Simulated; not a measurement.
Reactions of AlFH$_{4}$OSSi, SMILES `[F][Al]([SH])[O][SiH3]`.

Gas-phase electronic energies from the program, PBE0-D4/def2-TZVP geometries. CCSD(T)/CBS is the MP2 limit (def2-TZVPP, def2-QZVPP) plus CCSD(T) − MP2 in def2-TZVPP, frozen cores. This one scheme is used for every species. Functionals use def2-TZVPP. B3LYP here is the variant with VWN-RPA as its local correlation; programs differ in this. def2 core potentials past Kr. For Ge, Sb outer-core shells are correlated without core-valence functions, which leaves a few kJ/mol of doubt a bond. Scalar relativity is left out up to krypton. Each species was taken in one conformer, which may not be the lowest.

```json
{"reaction": "`[F][Al]([SH])[O][SiH3]` + `[CH3][AlH][O][SiH3]` → `[SiH3][O][AlH][SiH3]` + `C[O][Al]([F])[SH]`", "CCSD(T)/CBS(def2) (eV)": "2.18"}
{"reaction": "`[F][Al]([SH])[O][SiH3]` + `C=CN(C)[SiH2]Cl` → `C=CN([SiH3])[SiH2]Cl` + `C[O][Al]([F])[SH]`", "CCSD(T)/CBS(def2) (eV)": "?"}
{"reaction": "`[F][Al]([SH])[O][SiH3]` + `[CH3][SbH2]` → `[F][AlH][O][SiH3]` + `[CH3][SbH][SH]`", "CCSD(T)/CBS(def2) (eV)": "0.58"}
{"reaction": "`[F][Al]([SH])[O][SiH3]` + `[CH3][Ge][NH2]` → `[CH3][Al]([F])[SH]` + `[NH2][Ge][O][SiH3]`", "CCSD(T)/CBS(def2) (eV)": "0.41"}
{"reaction": "`[F][Al]([SH])[O][SiH3]` + `NB(O)O` → `NB(O)O[SiH3]` + `[OH][Al]([F])[SH]`", "CCSD(T)/CBS(def2) (eV)": "?"}
{"reaction": "`[F][Al]([SH])[O][SiH3]` + `CN[SiH2]Cl` → `CN([SiH3])[SiH2]Cl` + `[OH][Al]([F])[SH]`", "CCSD(T)/CBS(def2) (eV)": "?"}
{"reaction": "`[F][Al]([SH])[O][SiH3]` + `[NH2][Ge][NH2]` → `[NH2][Al]([F])[O][SiH3]` + `[NH2][Ge][SH]`", "CCSD(T)/CBS(def2) (eV)": "-0.25"}
{"reaction": "`[F][Al]([SH])[O][SiH3]` + `O[SiH](O)[GeH3]` → `[OH][Al]([F])[O][SiH3]` + `O[SiH](S)[GeH3]`", "CCSD(T)/CBS(def2) (eV)": "0.18"}
{"reaction": "`[F][Al]([SH])[O][SiH3]` + `C[O][GeH]([F])[F]` → `C[O][Al]([F])[SH]` + `[F][GeH]([F])[O][SiH3]`", "CCSD(T)/CBS(def2) (eV)": "0.16"}
```

Task: Fill in the missing values. (An estimate is asked.)

Result: Computed: `[F][Al]([SH])[O][SiH3]` + `C=CN(C)[SiH2]Cl` → `C=CN([SiH3])[SiH2]Cl` + `C[O][Al]([F])[SH]`: +1.14 eV; `[F][Al]([SH])[O][SiH3]` + `NB(O)O` → `NB(O)O[SiH3]` + `[OH][Al]([F])[SH]`: +0.20 eV; `[F][Al]([SH])[O][SiH3]` + `CN[SiH2]Cl` → `CN([SiH3])[SiH2]Cl` + `[OH][Al]([F])[SH]`: +0.60 eV.

Largest T1 diagnostic: 0.014, for `[NH2][Ge][O][SiH3]`.

Wall times of runs on species here (6 to 14 atoms): PBE0-D4/def2-TZVPP single point (25 runs), 1.1 to 9 s each on 2 to 4 threads, plus one NVIDIA H100 GPU for one of the runs; MP2/def2-QZVPP single point (21 runs), 5.5 to 86 s each on 2 to 4 threads, plus one NVIDIA H100 GPU for 2 of the runs; PBE0-D4/def2-TZVP relaxation (25 runs), 7 s to 1.7 min each on 2 to 4 threads, plus one NVIDIA H100 GPU for 3 of the runs; PBE0-D4/def2-TZVP vibrational analysis (20 runs), 29 s to 3.6 min each on 2 to 4 threads, plus one NVIDIA H100 GPU for one of the runs. They ran on various AMD EPYC, Arm Neoverse and Intel Xeon processors (where recorded). Some hosts and some GPUs were shared with other jobs. The program was a development build.
